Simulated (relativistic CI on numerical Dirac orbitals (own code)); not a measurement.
# Level scheme of Fm76+

Method of calculation: Dirac-Coulomb-Breit CI, separate exchange-only KLI orbitals for each configuration, a model potential for QED, unscaled Slater integrals (own radial code, finite nucleus).

Configuration list (outside the closed core [Ne]): 3s²3p⁶3d⁶, 3s²3p⁵3d⁷, 3s²3p⁴3d⁸, 3s3p⁶3d⁷, 3p⁶3d⁸, 3s3p⁵3d⁸, 3s²3p⁶3d⁵4s, 3s²3p⁶3d⁵4p, 3s²3p⁴3d⁷4s, 3s²3p⁶3d⁵4d, 3s²3p⁵3d⁶4s, 3s²3p⁴3d⁷4p, 3s²3p⁶3d⁵4f, 3s²3p⁴3d⁷4d, 3s²3p⁵3d⁶4p, 3s²3p⁶3d⁴4s², 3s3p⁵3d⁷4s, 3s²3p⁵3d⁶4d, 3s3p⁶3d⁶4s, 3s²3p⁶3d⁵5s, 3s²3p⁵3d⁵4s², 3p⁶3d⁷4s, 3p⁶3d⁷4d, 3s3p⁶3d⁵4s². Levels of other configurations are missing.

The lowest level is 3s²3p⁶3d⁶ ³F4, with 43 % of that term; Hund's rules for 3s²3p⁶3d⁶ give ⁵D with J = 4, of which the calculation keeps J, while another term leads.

```csv
No.,Configuration,Term,J,E (eV),%,Next component (%)
1,3s²3p⁶3d⁶,³F,4,0.000,43,23 ⁵D
2,3s²3p⁶3d⁶,³P,2,13.182,35,23 ³D
3,3s²3p⁶3d⁶,³P,0,44.428,59,32 ¹S
4,3s²3p⁶3d⁶,⁵D,4,281.301,47,23 ³H
5,3s²3p⁶3d⁶,⁵D,3,281.846,52,31 ³F
6,3s²3p⁶3d⁶,⁵D,1,289.887,39,32 ³P
7,3s²3p⁶3d⁶,³H,6,290.611,62,38 ¹I
8,3s²3p⁶3d⁶,³G,5,291.754,63,37 ³H
9,3s²3p⁶3d⁶,³F,2,304.341,46,28 ³P
10,3s²3p⁶3d⁶,³D,3,306.386,35,23 ³G
11,3s²3p⁶3d⁶,³P,0,318.870,52,42 ¹S
12,3s²3p⁶3d⁶,¹G,4,327.796,51,25 ³F
13,3s²3p⁶3d⁶,³F,3,330.960,59,35 ¹F
14,3s²3p⁶3d⁶,³P,1,331.124,76,20 ³D
15,3s²3p⁶3d⁶,¹D,2,331.801,32,25 ³P
16,3s²3p⁶3d⁶,⁵D,2,570.396,66,20 ³P
17,3s²3p⁶3d⁶,⁵D,0,574.110,68,30 ¹S
18,3s²3p⁶3d⁶,³H,4,576.621,42,32 ³F
19,3s²3p⁶3d⁶,⁵D,3,581.654,39,18 ³G
20,3s²3p⁶3d⁶,³H,5,582.283,63,37 ³G
21,3s²3p⁶3d⁶,¹I,6,585.317,62,38 ³H
22,3s²3p⁶3d⁶,³F,3,594.569,42,35 ³G
23,3s²3p⁶3d⁶,³D,1,596.554,51,37 ³P
24,3s²3p⁶3d⁶,¹G,4,597.766,47,41 ³G
25,3s²3p⁶3d⁶,³F,2,601.482,35,30 ³P
26,3s²3p⁶3d⁶,³F,2,620.184,63,22 ³P
27,3s²3p⁶3d⁶,³F,4,627.417,63,33 ¹G
28,3s²3p⁶3d⁶,¹D,2,652.457,70,14 ³P
29,3s²3p⁶3d⁶,¹S,0,681.081,75,24 ³P
30,3p⁵3d⁷(4F),⁵G°,6,767.309,55,39 ³H°
31,3p⁵3d⁷(2G),³G°,5,782.691,46,34 ⁵F°
32,3p⁵3d⁷(2D),³P°,0,785.085,60,34 ¹S°
33,3p⁵3d⁷(2P),³D°,3,786.617,50,18 ³F°
34,3p⁵3d⁷(2P),³P°,2,807.978,34,27 ¹D°
35,3p⁵3d⁷(2D),³F°,4,808.731,56,21 ⁵D°
36,3p⁵3d⁷(2D),³P°,2,826.491,34,22 ¹D°
37,3p⁵3d⁷(4F),³F°,4,834.656,43,20 ⁵D°
38,3p⁵3d⁷(2D),³D°,3,837.211,50,15 ¹F°
39,3p⁵3d⁷(2D),³D°,3,854.009,40,19 ¹F°
40,3p⁵3d⁷(2P),¹P°,1,856.071,30,25 ³D°
41,3s²3p⁶3d⁶,³P,1,868.338,55,45 ⁵D
42,3p⁵3d⁷(2D),³P°,1,875.530,33,28 ¹P°
43,3s²3p⁶3d⁶,¹G,4,883.820,32,25 ³F
44,3s²3p⁶3d⁶,¹D,2,893.772,25,25 ³P
45,3s²3p⁶3d⁶,³F,3,897.460,35,22 ¹F
```

Energies count from the lowest computed level; ° marks odd parity. Percentages are summed over parent terms; the parents shown are those of the largest component, closed shells are left out there.

The mean weight of the leading LS term, summed over parents, in these 45 levels is 49 %, and that of the leading jj configuration (from the same eigenvectors) 99 %, so jj coupling describes them better and the LS labels are nominal.

At this charge energies of transitions that change n are usually good to better than 1 %, and those within a shell (Δn = 0) to a few per cent.

LS names give the leading component of a level, which can be under half, so a name can repeat, a term be missing and a line seem to break the LS rules.

Time and hardware: the run behind this took 11 s of wall time on one thread (processor not recorded).
